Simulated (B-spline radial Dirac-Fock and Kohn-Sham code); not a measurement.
## M4 emission of Db⁵⁺

System: dubnium as Db⁵⁺, [Rn] 5f14 (predicted ground configuration).

The computed values come from a B-spline atomic structure program: independent-particle radiative and Coulomb Auger rates from relativistic LDA hole-state orbitals, with Dirac-Fock energies.

| line | multipole | energy (eV) | rate (s⁻¹) | share (%) |
| --- | --- | --- | --- | --- |
| M4-N2 | E1 | 3346.2 | 2.65e+13 | 3.95 |
| M4-N3 | E1 | 3847.4 | 1.88e+12 | 0.280 |
| M4-N6 | E1 | 4729.9 | 5.57e+14 | 83.0 |
| M4-O2 | E1 | 5002.9 | 6.71e+12 | 1.00 |
| M4-O3 | E1 | 5135.8 | 4.83e+11 | 0.0720 |
| M4-P2 | E1 | 5427.8 | 1.27e+12 | 0.190 |
| M4-O6 | E1 | 5457.3 | 7.65e+13 | 11.4 |

The listed lines hold 99.9 % of the radiative rate. The radiative width is 0.441 eV in the length form and 0.445 eV in the velocity form; the two differ because the transition energies are not eigenvalue differences of the potential that gave the orbitals.
